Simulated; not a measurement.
Cost and result for the atomization energy of C$_{2}$H$_{7}$FOSi, SMILES `FCCO[SiH3]` (12 atoms, 11 bonds).

```xyz
12

F     1.796   -0.707   -1.513
C     1.069    0.465   -1.489
C    -0.166    0.303   -0.651
O     0.184    0.205    0.708
Si   -0.758   -0.539    1.832
H     1.707    1.252   -1.078
H     0.791    0.715   -2.519
H    -0.711   -0.589   -0.989
H    -0.812    1.176   -0.816
H     0.032   -0.570    3.083
H    -2.029    0.207    2.047
H    -1.103   -1.917    1.386
```

Total charge 0; spin multiplicity 1. The geometry is a stationary point of PBE0-D4/def2-TZVP. It is one conformer, not always the lowest. Program: an electronic-structure code. All runs use 4 threads of an Arm Neoverse V1 on a shared host. Times are those of one run each, without the atoms' runs, and a repeat can differ threefold. Electronic energies, without spin–orbit coupling; frozen cores. CCSD(T)/CBS adds CCSD(T) − MP2 in def2-TZVPP to the MP2 limit, and its time is that of the two runs behind it. T1 = 0.011. B3LYP takes the VWN-RPA correlation (the form of Gaussian; ORCA's B3LYP/G). HSE06 is the plane-wave form, built on full-range PBE exchange.

CCSD(T)/CBS is a level of theory with its own doubt, some kJ/mol a heavy atom from the limit and from the frozen cores, so smaller differences don't rank the functionals.

```json
{"level": "LDA (SPW92)/def2-TZVPP", "functions": "264", "wall time": "1.5 s", "atomization (kcal/mol)": "1196.7", "difference from CCSD(T)/CBS": "147.7", "per bond": "13.4"}
{"level": "BLYP-D4/def2-TZVPP", "functions": "264", "wall time": "2.4 s", "atomization (kcal/mol)": "1043.8", "difference from CCSD(T)/CBS": "-5.2", "per bond": "-0.5"}
{"level": "PBE-D4/def2-TZVPP (with forces)", "functions": "264", "wall time": "3 s", "atomization (kcal/mol)": "1060.8", "difference from CCSD(T)/CBS": "11.8", "per bond": "1.1"}
{"level": "PBE0-D4/def2-TZVPP", "functions": "264", "wall time": "3.5 s", "atomization (kcal/mol)": "1043.3", "difference from CCSD(T)/CBS": "-5.7", "per bond": "-0.5"}
{"level": "HSE06-D4/def2-TZVPP", "functions": "264", "wall time": "3.8 s", "atomization (kcal/mol)": "1044.0", "difference from CCSD(T)/CBS": "-5.0", "per bond": "-0.5"}
{"level": "CAM-B3LYP-D4/def2-TZVPP", "functions": "264", "wall time": "4.1 s", "atomization (kcal/mol)": "1054.2", "difference from CCSD(T)/CBS": "5.2", "per bond": "0.5"}
{"level": "B3LYP-D4/def2-TZVPP (with forces)", "functions": "264", "wall time": "6 s", "atomization (kcal/mol)": "1046.3", "difference from CCSD(T)/CBS": "-2.7", "per bond": "-0.2"}
{"level": "r2SCANh-D4/def2-TZVPP", "functions": "264", "wall time": "6.5 s", "atomization (kcal/mol)": "1041.3", "difference from CCSD(T)/CBS": "-7.7", "per bond": "-0.7"}
{"level": "CCSD(T)/def2-SVP", "functions": "109", "wall time": "7.5 s", "atomization (kcal/mol)": "990.5", "difference from CCSD(T)/CBS": "-58.5", "per bond": "-5.3"}
{"level": "B97M-V/def2-TZVPP", "functions": "264", "wall time": "12 s", "atomization (kcal/mol)": "1047.2", "difference from CCSD(T)/CBS": "-1.8", "per bond": "-0.2"}
{"level": "MP2/def2-QZVPP", "functions": "508", "wall time": "30 s", "atomization (kcal/mol)": "1052.8", "difference from CCSD(T)/CBS": "3.8", "per bond": "0.4"}
{"level": "CCSD(T)/def2-TZVPP", "functions": "264", "wall time": "4.4 min", "atomization (kcal/mol)": "1022.5", "difference from CCSD(T)/CBS": "-26.5", "per bond": "-2.4"}
{"level": "CCSD(T)/CBS(def2)", "functions": "–", "wall time": "4.9 min", "atomization (kcal/mol)": "1049.0", "difference from CCSD(T)/CBS": "0.0", "per bond": "0.0"}
```

From BLYP to BHLYP (50 % exact exchange), in def2-TZVPP and without D4, the atomization energy moves by −20.7 kcal/mol: exact exchange takes away binding that semilocal exchange gives to molecules. At CCSD(T), def2-SVP lies −58.5 kcal/mol from the extrapolated value and def2-TZVPP −26.4 kcal/mol: correlation converges slowly with the basis, and small sets miss more of it in the bonded molecule than in its fragments. In def2-TZVPP, CCSD(T) changes the Hartree–Fock value by +251.8 kcal/mol (the triples alone add +13.1 kcal/mol) and MP2 changes it by +266.3 kcal/mol; breaking electron pairs costs correlation energy, which Hartree–Fock lacks.
